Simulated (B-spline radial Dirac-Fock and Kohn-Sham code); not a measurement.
Photoemission from Hs at 11400 eV, detector at θ = 54.7°, φ = 180°

System: the free hassium atom, configuration [Rn] 5f14 6d6 7s2 (predicted ground configuration). Method: Dirac-Hartree-Slater photoionisation with a Latter tail; cross sections with all multipoles, angular parameters from the dipole term and its interference with E2. Computed with a radial atomic solver. Thresholds are orbital energies of the model. For linearly polarised light dσ/dΩ = σ/(4π) [1 + β P₂(cos θ) + (δ + γ cos²θ) sin θ cos φ], with θ from the polarisation vector and φ the angle between the beam and the projection of the electron momentum on the plane normal to the polarisation. The dipole factor is 1 + βP₂ and the non-dipole term is the rest of the bracket. Open shells are filled statistically over j.

| subshell | threshold (eV) | σ (kb) | β | γ | δ | dipole factor | non-dipole term | dσ/dΩ (kb/sr) |
| --- | --- | --- | --- | --- | --- | --- | --- | --- |
| 3s | 9268.7 | 4.43 | 1.37 | 1.77 | -0.002 | 1.001 | -0.481 | 0.183 |
| 3p1/2 | 8820.6 | 6.78 | 1.33 | 0.58 | 0.022 | 1.001 | -0.177 | 0.445 |
| 3p3/2 | 6679.2 | 16.7 | 1.45 | -0.09 | 0.024 | 1.001 | +0.006 | 1.34 |
| 3d3/2 | 5963.5 | 16.6 | 1.24 | 0.28 | 0.147 | 1.001 | -0.196 | 1.06 |
| 3d5/2 | 5579.5 | 20.4 | 1.27 | 0.59 | 0.127 | 1.001 | -0.264 | 1.19 |
| 4s | 2601.0 | 1.60 | 1.51 | 0.49 | -0.016 | 1.001 | -0.119 | 0.112 |
| 4p1/2 | 2382.2 | 2.22 | 1.67 | 0.04 | -0.024 | 1.001 | +0.009 | 0.178 |
| 4p3/2 | 1778.3 | 4.64 | 1.68 | 0.04 | 0.032 | 1.001 | -0.036 | 0.356 |
| 4d3/2 | 1432.5 | 3.72 | 1.44 | 0.80 | 0.125 | 1.001 | -0.319 | 0.202 |
| 4d5/2 | 1330.7 | 4.58 | 1.31 | 1.00 | 0.118 | 1.001 | -0.369 | 0.230 |
| 4f5/2 | 874.4 | 0.994 | 0.94 | 1.62 | 0.348 | 1.001 | -0.726 | 0.0218 |
| 4f7/2 | 844.7 | 1.16 | 0.88 | 1.65 | 0.360 | 1.001 | -0.745 | 0.0237 |
| 5s | 650.6 | 0.502 | 1.54 | 0.30 | -0.018 | 1.001 | -0.067 | 0.0374 |
| 5p1/2 | 554.2 | 0.652 | 1.71 | 0.05 | -0.023 | 1.002 | +0.005 | 0.0522 |
| 5p3/2 | 385.8 | 1.28 | 1.72 | 0.10 | 0.033 | 1.002 | -0.053 | 0.0965 |
| 5d3/2 | 243.8 | 0.879 | 1.47 | 0.89 | 0.117 | 1.001 | -0.339 | 0.0463 |
| 5d5/2 | 219.3 | 1.07 | 1.31 | 1.08 | 0.114 | 1.001 | -0.387 | 0.0522 |
| 5f5/2 | 54.02 | 0.180 | 0.93 | 1.63 | 0.339 | 1.001 | -0.721 | 0.00402 |
| 5f7/2 | 49.23 | 0.207 | 0.87 | 1.66 | 0.352 | 1.001 | -0.740 | 0.00430 |
| 6s | 110.7 | 0.117 | 1.55 | 0.26 | -0.018 | 1.001 | -0.055 | 0.00884 |
| 6p1/2 | 77.63 | 0.134 | 1.72 | 0.06 | -0.023 | 1.002 | +0.003 | 0.0107 |
| 6p3/2 | 45.50 | 0.225 | 1.73 | 0.11 | 0.033 | 1.002 | -0.058 | 0.0169 |
| 6d3/2 | 9.42 | 0.0500 | 1.48 | 0.91 | 0.116 | 1.001 | -0.343 | 0.00262 |
| 6d5/2 | 7.21 | 0.0542 | 1.31 | 1.09 | 0.114 | 1.001 | -0.390 | 0.00263 |
| 7s | 9.76 | 0.0132 | 1.55 | 0.25 | -0.018 | 1.001 | -0.053 | 0.000994 |
